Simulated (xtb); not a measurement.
xtb input (GFN2-xTB):

```bash
xtb mol.xyz --gfn 2 --sp --chrg 1 --uhf 0
```
mol.xyz:
```
3

Sb     0.02790645     0.01345213     0.88671510
Br     0.85130968    -1.68236795    -0.64809325
Br    -0.89197336     1.66276628    -0.64397732
```

Output:

```
           -------------------------------------------------
          |                Calculation Setup                |
           -------------------------------------------------

           -------------------------------------------------
          |                 G F N 2 - x T B                 |
           -------------------------------------------------

        Reference                      10.1021/acs.jctc.8b01176
      * Hamiltonian:
        H0-scaling (s, p, d)           1.850000    2.230000    2.230000
        zeta-weighting                 0.500000
      * Dispersion:
        s8                             2.700000
        a1                             0.520000
        a2                             5.000000
        s9                             5.000000
      * Repulsion:
        kExp                           1.500000    1.000000
        rExp                           1.000000
      * Coulomb:
        alpha                          2.000000
        third order                    shell-resolved
        anisotropic                    true
        a3                             3.000000
        a5                             4.000000
        cn-shift                       1.200000
        cn-exp                         4.000000
        max-rad                        5.000000

          ...................................................
          :                      SETUP                      :
          :.................................................:
          :  # basis functions                  30          :
          :  # atomic orbitals                  27          :
          :  # shells                            9          :
          :  # electrons                        18          :
          :  max. iterations                   250          :
          :  Hamiltonian                  GFN2-xTB          :
          :  restarted?                      false          :
          :  GBSA solvation                  false          :
          :  PC potential                    false          :
          :  electronic temp.          300.0000000     K    :
          :  accuracy                    1.0000000          :
          :  -> integral cutoff          0.2500000E+02      :
          :  -> integral neglect         0.1000000E-07      :
          :  -> SCF convergence          0.1000000E-05 Eh   :
          :  -> wf. convergence          0.1000000E-03 e    :
          :  Broyden damping             0.4000000          :
          :  net charge                          1          :
          :  unpaired electrons                  0          :
          ...................................................

 iter      E             dE          RMSdq      gap      omega  full diag
   1     -9.9794630 -0.997946E+01  0.253E+01    2.29       0.0  T
   2     -9.9573124  0.221506E-01  0.189E+01    1.42       1.0  T
   3     -9.5606821  0.396630E+00  0.175E+01    4.36       1.0  T
   4    -10.0028329 -0.442151E+00  0.432E+00    2.11       1.0  T
   5    -10.0099016 -0.706872E-02  0.236E+00    1.87       1.0  T
   6    -10.0053762  0.452538E-02  0.144E+00    2.14       1.0  T
   7    -10.0097154 -0.433920E-02  0.790E-01    1.87       1.0  T
   8    -10.0105639 -0.848488E-03  0.126E-01    1.94       1.0  T
   9    -10.0105934 -0.294732E-04  0.872E-02    1.95       1.0  T
  10    -10.0105932  0.121902E-06  0.343E-02    1.95       1.7  T
  11    -10.0105934 -0.148427E-06  0.105E-02    1.95       5.5  T
  12    -10.0105935 -0.956584E-07  0.101E-03    1.95      56.9  T
  13    -10.0105935  0.826167E-08  0.206E-03    1.95      28.1  T
  14    -10.0105935 -0.662330E-08  0.102E-03    1.95      56.6  T
  15    -10.0105935 -0.213669E-08  0.110E-04    1.95     523.8  T
  16    -10.0105935 -0.339107E-11  0.119E-05    1.95    4845.4  T

   *** convergence criteria satisfied after 16 iterations ***

         #    Occupation            Energy/Eh            Energy/eV
      -------------------------------------------------------------
         1        2.0000           -1.1719088             -31.8893
       ...           ...                  ...                  ...
         3        2.0000           -1.0259781             -27.9183
         4        2.0000           -0.7257672             -19.7491
         5        2.0000           -0.7046006             -19.1732
         6        2.0000           -0.6859349             -18.6652
         7        2.0000           -0.6722519             -18.2929
         8        2.0000           -0.6672295             -18.1562
         9        2.0000           -0.6649810             -18.0951 (HOMO)
        10                         -0.5932913             -16.1443 (LUMO)
        11                         -0.4885931             -13.2953
        12                         -0.4782099             -13.0128
        13                         -0.2308546              -6.2819
        14                         -0.2200774              -5.9886
       ...                                ...                  ...
        27                          0.8951136              24.3573
      -------------------------------------------------------------
                  HL-Gap            0.0716897 Eh            1.9508 eV
             Fermi-level           -0.6291362 Eh          -17.1197 eV

 SCC (total)                   0 d,  0 h,  0 min,  0.004 sec
 SCC setup                      ...        0 min,  0.000 sec (  2.115%)
 Dispersion                     ...        0 min,  0.000 sec (  0.456%)
 classical contributions        ...        0 min,  0.000 sec (  0.265%)
 integral evaluation            ...        0 min,  0.001 sec ( 15.858%)
 iterations                     ...        0 min,  0.002 sec ( 59.062%)
 molecular gradient             ...        0 min,  0.001 sec ( 20.708%)
 printout                       ...        0 min,  0.000 sec (  1.276%)

         :::::::::::::::::::::::::::::::::::::::::::::::::::::
         ::                     SUMMARY                     ::
         :::::::::::::::::::::::::::::::::::::::::::::::::::::
         :: total energy             -10.002949525527 Eh    ::
         :: gradient norm              0.026437769038 Eh/a0 ::
         :: HOMO-LUMO gap              1.950775446615 eV    ::
         ::.................................................::
         :: SCC energy               -10.010593423050 Eh    ::
         :: -> isotropic ES            0.141028035720 Eh    ::
         :: -> anisotropic ES          0.010238345850 Eh    ::
         :: -> anisotropic XC         -0.022383752508 Eh    ::
         :: -> dispersion             -0.002839108435 Eh    ::
         :: repulsion energy           0.007643897523 Eh    ::
         :: add. restraining           0.000000000000 Eh    ::
         :: total charge               1.000000000000 e     ::
         :::::::::::::::::::::::::::::::::::::::::::::::::::::

           -------------------------------------------------
          |                Property Printout                |
           -------------------------------------------------

    * Orbital Energies and Occupations

         #    Occupation            Energy/Eh            Energy/eV
      -------------------------------------------------------------
         1        2.0000           -1.1719088             -31.8893
         2        2.0000           -1.0603993             -28.8549
         3        2.0000           -1.0259781             -27.9183
         4        2.0000           -0.7257672             -19.7491
         5        2.0000           -0.7046006             -19.1732
         6        2.0000           -0.6859349             -18.6652
         7        2.0000           -0.6722519             -18.2929
         8        2.0000           -0.6672295             -18.1562
Note: The following floating-point exceptions are signalling: IEEE_DENORMAL
normal termination of xtb
         9        2.0000           -0.6649810             -18.0951 (HOMO)
        10                         -0.5932913             -16.1443 (LUMO)
        11                         -0.4885931             -13.2953
        12                         -0.4782099             -13.0128
        13                         -0.2308546              -6.2819
        14                         -0.2200774              -5.9886
        15                         -0.2153074              -5.8588
        16                         -0.2048068              -5.5731
        17                         -0.2009521              -5.4682
        18                         -0.2001263              -5.4457
        19                         -0.2000748              -5.4443
        20                         -0.1995269              -5.4294
       ...                                ...                  ...
        27                          0.8951136              24.3573
      -------------------------------------------------------------
                  HL-Gap            0.0716897 Eh            1.9508 eV
             Fermi-level           -0.6291362 Eh          -17.1197 eV

     #   Z          covCN         q      C6AA      α(0)
     1  51 Sb       1.697     0.641   375.883    37.990
     2  35 Br       0.854     0.180   179.945    21.628
     3  35 Br       0.854     0.180   179.945    21.628

 Mol. C6AA /au·bohr⁶  :       2121.015650
 Mol. C8AA /au·bohr⁸  :     170309.503676
 Mol. α(0) /au        :         81.246278

Wiberg/Mayer (AO) data.
largest (>0.10) Wiberg bond orders for each atom

 ---------------------------------------------------------------------------
     #   Z sym  total        # sym  WBO       # sym  WBO       # sym  WBO
 ---------------------------------------------------------------------------
     1  51 Sb   3.241 --     3 Br   1.621     2 Br   1.621
     2  35 Br   1.717 --     1 Sb   1.621
     3  35 Br   1.717 --     1 Sb   1.621
 ---------------------------------------------------------------------------

Topologies differ in total number of bonds
Writing topology from bond orders to xtbtopo.mol

molecular dipole:
                 x           y           z       tot (Debye)
 q only:        0.020       0.010       0.636
   full:        0.082       0.040       2.617       6.655
molecular quadrupole (traceless):
                xx          xy          yy          xz          yz          zz
 q only:       -1.985      -2.802       1.931       0.107       0.060       0.053
  q+dip:        0.180       3.628      -4.892       0.088       0.032       4.712
   full:        2.714       6.029      -5.713      -0.083      -0.058       2.999

           -------------------------------------------------
          | TOTAL ENERGY              -10.002949525527 Eh   |
          | GRADIENT NORM               0.026437769038 Eh/α |
          | HOMO-LUMO GAP               1.950775446615 eV   |
           -------------------------------------------------

------------------------------------------------------------------------
------------------------------------------------------------------------
 total:
 SCF:
```
